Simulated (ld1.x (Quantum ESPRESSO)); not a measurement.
Au ultrasoft: all-electron and pseudo phase curves

| Property | Result |
| --- | --- |
| Element | Au (Z = 79) |
| Generator | ld1.x (Quantum ESPRESSO) 7.5 |
| Type | ultrasoft |
| Functional | LDA (PZ) |
| Relativity | scalar-relativistic |
| Frozen core | [Xe] 4f14 |
| Valence charge | 11 |
| Reference configuration | 5d10 6s1 6p0 |
| Partial waves | 6s (bound): rcut 1.60, rcutus 2.15 bohr; 6s channel at 2.9 Ry: rcut 1.60, rcutus 2.15 bohr; 6p (bound, empty): rcut 1.90, rcutus 2.60 bohr; 6p channel at 0.35 Ry: rcut 1.90, rcutus 2.60 bohr; 5d (bound): rcut 1.25, rcutus 1.40 bohr; 5d channel at 0.5 Ry: rcut 1.25, rcutus 1.40 bohr |
| Local potential | all-electron potential smoothed inside 1.25 bohr (lloc = -1) |
| Core correction | a·sin(br)/r model core, default radius (core density twice the valence density) |
| Augmentation charge | PSQ, radius 1.10 bohr |

The phase is arctan(r·u′/u) with u = r·R(r), unwrapped; energies in Ry, scanned from -3 to 5 Ry. A pole is an energy at which the radial function vanishes at the test radius. The pseudo phase is shifted by a multiple of π to meet the all-electron one at the reference energy, and phase errors are pseudo minus all-electron; the curves can meet again beyond the range given. Levels narrower than the energy grid can be missing from the lists of poles.

For each channel, where are the poles, and over which energies does the pseudopotential scatter like the atom?

```tsv
channel	radius (bohr)	reference energy (Ry)	poles, all-electron	poles, pseudo	unbroken range about the reference energy with phases within 0.05 rad	phase error 1 Ry above the reference energy (rad)
s	2.86	-0.45	0.87	0.87	the whole range	-0.000
p	2.86	-0.07	2.31	2.28	below 3.7	-0.000
d	2.86	-0.52	-0.31, 4.80	-0.31, 4.79	the whole range	+0.000
```

Note: ghost states, extra bound levels that the all-electron valence spectrum of the same l lacks: s at -279.1 eV, p at -118.8 eV. A true bound ghost makes a file unfit for plane-wave use.

Phases in the d channel:

```json
{"E (Ry)": "-3.00", "all-electron": "1.369", "pseudo": "1.369"}
{"E (Ry)": "-2.76", "all-electron": "1.359", "pseudo": "1.359"}
{"E (Ry)": "-2.52", "all-electron": "1.349", "pseudo": "1.349"}
{"E (Ry)": "-2.28", "all-electron": "1.336", "pseudo": "1.336"}
{"E (Ry)": "-2.04", "all-electron": "1.320", "pseudo": "1.320"}
{"E (Ry)": "-1.80", "all-electron": "1.300", "pseudo": "1.300"}
{"E (Ry)": "-1.56", "all-electron": "1.272", "pseudo": "1.272"}
{"E (Ry)": "-1.32", "all-electron": "1.229", "pseudo": "1.229"}
{"E (Ry)": "-1.08", "all-electron": "1.151", "pseudo": "1.151"}
{"E (Ry)": "-0.84", "all-electron": "0.928", "pseudo": "0.928"}
{"E (Ry)": "-0.60", "all-electron": "-0.597", "pseudo": "-0.597"}
{"E (Ry)": "-0.36", "all-electron": "-1.518", "pseudo": "-1.518"}
{"E (Ry)": "-0.12", "all-electron": "-1.684", "pseudo": "-1.684"}
{"E (Ry)": "0.12", "all-electron": "-1.764", "pseudo": "-1.764"}
{"E (Ry)": "0.36", "all-electron": "-1.825", "pseudo": "-1.825"}
{"E (Ry)": "0.60", "all-electron": "-1.885", "pseudo": "-1.885"}
{"E (Ry)": "0.84", "all-electron": "-1.956", "pseudo": "-1.956"}
{"E (Ry)": "1.08", "all-electron": "-2.050", "pseudo": "-2.050"}
{"E (Ry)": "1.32", "all-electron": "-2.192", "pseudo": "-2.192"}
{"E (Ry)": "1.56", "all-electron": "-2.431", "pseudo": "-2.431"}
{"E (Ry)": "1.80", "all-electron": "-2.852", "pseudo": "-2.854"}
{"E (Ry)": "2.04", "all-electron": "-3.444", "pseudo": "-3.446"}
{"E (Ry)": "2.28", "all-electron": "-3.921", "pseudo": "-3.923"}
{"E (Ry)": "2.52", "all-electron": "-4.195", "pseudo": "-4.196"}
{"E (Ry)": "2.76", "all-electron": "-4.352", "pseudo": "-4.353"}
{"E (Ry)": "3.00", "all-electron": "-4.451", "pseudo": "-4.452"}
{"E (Ry)": "3.24", "all-electron": "-4.518", "pseudo": "-4.519"}
{"E (Ry)": "3.48", "all-electron": "-4.567", "pseudo": "-4.568"}
{"E (Ry)": "3.72", "all-electron": "-4.605", "pseudo": "-4.606"}
{"E (Ry)": "3.96", "all-electron": "-4.636", "pseudo": "-4.636"}
{"E (Ry)": "4.20", "all-electron": "-4.662", "pseudo": "-4.662"}
{"E (Ry)": "4.44", "all-electron": "-4.684", "pseudo": "-4.684"}
{"E (Ry)": "4.68", "all-electron": "-4.703", "pseudo": "-4.704"}
{"E (Ry)": "4.92", "all-electron": "-4.722", "pseudo": "-4.722"}
```

The run behind this took 2.1 s of wall time on one thread (processor not recorded).
